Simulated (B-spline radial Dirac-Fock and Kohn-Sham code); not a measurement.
## Auger decay of the N7 hole in Hs²⁺

System: Hs²⁺, [Rn] 5f14 6d5 7s1 (predicted ground configuration).

These are calculated numbers from a radial B-spline solver; the model is independent-particle rates on relativistic LDA orbitals of the hole state (multipoles up to L = 3, Coulomb Auger matrix elements, transition energies from Dirac-Fock). Kinetic energies are configuration averages from the vacuum level; the two-hole energies are estimated from single-hole states.

| transition | kinetic energy (eV) | width (meV) | share (%) |
| --- | --- | --- | --- |
| N7-O1O6 | 80.25 | 25.7 | 1.9 |
| N7-O1O7 | 84.90 | 111 | 8.1 |
| N7-O3O4 | 143.0 | 58.2 | 4.3 |
| N7-O3O5 | 168.8 | 101 | 7.4 |
| N7-O2O7 | 187.7 | 88.5 | 6.5 |
| N7-O4O5 | 318.3 | 12.8 | 0.9 |
| N7-O3O6 | 345.8 | 20.2 | 1.5 |
| N7-O3O7 | 350.9 | 153 | 11.2 |
| N7-O4O7 | 501.7 | 136 | 10.0 |
| N7-O5O6 | 521.2 | 10.0 | 0.7 |
| N7-O5O7 | 527.1 | 175 | 12.8 |
| N7-O7P1 | – | 18.3 | 1.3 |
| N7-O7P2 | 678.9 | 16.8 | 1.2 |
| N7-O6O7 | 704.1 | 170 | 12.4 |
| N7-O7O7 | 709.0 | 176 | 12.9 |
| N7-O7P3 | 712.4 | 23.9 | 1.7 |

A dash stands for an energy that rests on an unreliable hole state.

The listed channels hold 95 % of the non-radiative rate. Summed by principal shells, of 1.37 eV in all: NOO 91.9 %, NOP 7.9 %.
